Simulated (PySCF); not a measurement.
Cartesian coordinates in Å; atom numbers follow the order of the lines, from 1:
```xyz
16

Hf   -0.1472    0.4765   -1.4643
C     0.2332   -0.5661    0.7771
C     0.8635   -1.8402    0.7897
C     1.3970   -2.9289    0.7954
C    -1.1700   -0.3219    0.6717
C    -1.3677    1.0748    0.6374
C    -0.0988    1.7056    0.7176
C     0.8888    0.7012    0.8044
H     1.8708   -3.8935    0.7961
H    -1.9370   -1.0922    0.6160
H    -2.3269    1.5824    0.5420
H     0.0814    2.7799    0.6932
H     1.9657    0.8479    0.8676
Cl    2.0729    0.4831   -2.2456
Cl   -1.1699    2.3371   -2.4731
Cl   -1.1902   -1.3796   -2.4588
```

Geometry: PBE0-D3(BJ)/def2-SVP; GIAO shifts from PySCF 2.14, gas phase, scalar relativity only through the core potential, averaged over equivalent atoms.

At B3LYP/pcSseg-1 (def2-TZVP on Hf) (256 basis functions, 92 s wall time on 1 thread of an AMD EPYC, shared host):
```csv
atoms,δ (ppm)
C5/C8,125.8
C6/C7,119.7
C2,113.7
C4,91.8
C3,78.0
H10/H13,6.77
H11/H12,6.37
H9,3.34
Cl14/Cl15/Cl16,396.4
```

Referencing at the same level of theory: 13C (σref 179.24), 1H (σref 31.38) vs TMS; 35Cl (σref 930.46) against HCl.

Problem. Predict the values at PBE0/pcSseg-1 (def2-TZVP on Hf) on the same geometry.

Solution. 
```tsv
atoms	δ at PBE0/pcSseg-1 (def2-TZVP on Hf)	change
C5/C8	124.8	-1.0
C6/C7	119.0	-0.7
C2	112.7	-1.0
C4	94.5	+2.7
C3	78.4	+0.4
H10/H13	6.88	+0.11
H11/H12	6.49	+0.12
H9	3.45	+0.11
Cl14/Cl15/Cl16	384.3	-12.1
```

Shifts are taken against calculated references (same method and geometry level): TMS for 13C (σref 184.41), 1H (σref 31.27); 35Cl (σref 943.27) against HCl.

The largest change is at Cl14/Cl15/Cl16 (chlorine bonded to Hf). Cost: 256 basis functions, 2.2 min wall time on 1 thread of an AMD EPYC, shared host. The order of the carbon signals is the same at both levels.

Hf is described by an effective core potential, so it has no shielding of its own here; spin–orbit effects on the atoms bonded to it, which can be large, are absent, and the values of these neighbours are rough. The averaged Cl atoms aren't alike in the static structure (σ from 511 to 549 ppm); the average presumes fast exchange among these sites.
